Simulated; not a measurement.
A set of 12 reactions (group exchange), with CCSD(T)/CBS values in kJ/mol:

| reaction | ΔE |
| --- | --- |
| `BC[O][AlH][Cl]` + `F[SiH3]` → `F[SiH2][AlH][Cl]` + `BCO` | 150.0 |
| `N[SiH](F)[SeH]` + CH₄ → `C[SiH](N)[SeH]` + H–F | 147.6 |
| `[F][GeH2][CH2]Cl` + `C=N` → `N=[CH][GeH2][CH2]Cl` + H–F | 70.3 |
| `C[O][AlH][GeH3]` + `CC[SiH3]` → `[SiH3][AlH][GeH3]` + `CCOC` | 190.5 |
| `CCCCCCl` + `O=CO` → `CCCC(=O)O` + `CCCl` | -27.2 |
| `F[CH2][InH2]` + `OCC[AsH2]` → `[AsH2][InH2]` + `OCCCF` | -124.1 |
| `[SiH3]OC1=CS1` + `[CH2]1[AlH][SiH2]1` → `[SiH3][Al]1[CH2][SiH2]1` + `OC1=CS1` | 75.9 |
| `F[SiH](F)O[SiH2]S` + `CS[SiH3]` → `CS[SiH2][SiH2]S` + `O[SiH](F)F` | 104.7 |
| `C[Si](C)(N)O` + SiH₄ → `C[Si](N)(O)[SiH3]` + CH₄ | 9.3 |
| `O[SiH2]CBr` + `FC[SiH3]` → `O[SiH2][SiH2]CF` + `CBr` | 12.4 |
| `[NH2][AlH][SiH2][SiH2]Cl` + `O=COCS` → `O=COC[SiH2]Cl` + `[NH2][AlH][SiH2]S` | -75.7 |
| `FB[O][GeH3]` + `CSCF` → `FBSCF` + `C[O][GeH3]` | 133.8 |

Isolated molecules relaxed with PBE0-D4/def2-TZVP; ΔE leaves out vibrations. CBS: MP2 limit from def2 TZ/QZ plus the TZ coupled-cluster correction, frozen cores. This one scheme is used for every species. Functionals use def2-TZVPP. B3LYP here is the variant with VWN-RPA as its local correlation; programs differ in this. Elements past krypton have def2 core potentials. For As, Br, Ge, In, Se outer-core shells are correlated without core-valence functions, which leaves a few kJ/mol of doubt a bond. Scalar relativity is left out up to krypton. Each species was taken in one conformer, which may not be the lowest. Close contacts that the SMILES don't draw, and that count in the energies: O···B 1.68 Å in `BCO`.

Problem. Give the mean, mean absolute and largest difference (level minus CCSD(T)/CBS, kJ/mol) for: r2SCAN-D4, ωB97X-V, r2SCAN, PBE0, B3LYP, HF/def2-TZVPP, SCS-MP2/def2-TZVPP, CCSD/def2-TZVPP, CCSD(T)/def2-TZVPP, HF/def2-QZVPP, MP2/def2-QZVPP, SCS-MP2/def2-QZVPP, HF/CBS(def2), CCSD/CBS(def2). (Estimate.)

Solution. The program gave:
| level | mean | mean absolute | largest |
| --- | --- | --- | --- |
| r2SCAN-D4 | -2.4 | 5.7 | 9.4 |
| ωB97X-V | 0.2 | 3.9 | 13.4 |
| r2SCAN | -2.2 | 5.9 | 11.1 |
| PBE0 | -8.1 | 10.2 | -22.0 |
| B3LYP | 1.9 | 6.1 | 18.7 |
| HF/def2-TZVPP | 12.2 | 17.9 | 45.5 |
| SCS-MP2/def2-TZVPP | 6.1 | 6.8 | 13.8 |
| CCSD/def2-TZVPP | 2.2 | 2.9 | 9.7 |
| CCSD(T)/def2-TZVPP | 0.4 | 2.0 | 4.8 |
| HF/def2-QZVPP | 13.6 | 19.0 | 49.1 |
| MP2/def2-QZVPP | 4.0 | 5.3 | 15.1 |
| SCS-MP2/def2-QZVPP | 6.4 | 7.3 | 13.8 |
| HF/CBS(def2) | 13.8 | 19.1 | 49.6 |
| CCSD/CBS(def2) | 1.8 | 2.7 | 7.3 |

The largest T1 diagnostic in the set is 0.016, for `O=CO` (customary mark 0.02).

CCSD(T)/CBS is a level of theory with its own doubt, and the functionals carry their triple-zeta basis error, so these figures describe this set and don't rank the functionals.

Wall times of runs on species here (2 to 17 atoms): PBE0-D4/def2-TZVPP single point (46 runs), 0.15 to 13 s each on 2 to 4 threads, plus one NVIDIA H100 GPU for 4 of the runs; r2SCAN-D4/def2-TZVPP single point (46 runs), 0.5 to 17 s each on 2 to 4 threads, plus one NVIDIA H100 GPU for 4 of the runs; CCSD(T)/def2-QZVPP single point (6 runs), 0.75 s to 8 min each on 2 threads; MP2/def2-QZVPP single point (40 runs), 3.5 to 88 s each on 2 to 4 threads, plus one NVIDIA H100 GPU for 4 of the runs; CCSD(T)/def2-TZVPP single point (46 runs), 0.25 s to 15 min each on 2 to 4 threads, plus one NVIDIA H100 GPU for 4 of the runs; PBE0-D4/def2-TZVP vibrational analysis (31 runs), 1.2 s to 7.1 min each on 2 to 4 threads. They ran on various AMD EPYC, Arm Neoverse and Intel Xeon processors (where recorded). Some hosts and some GPUs were shared, and the program was a development build.
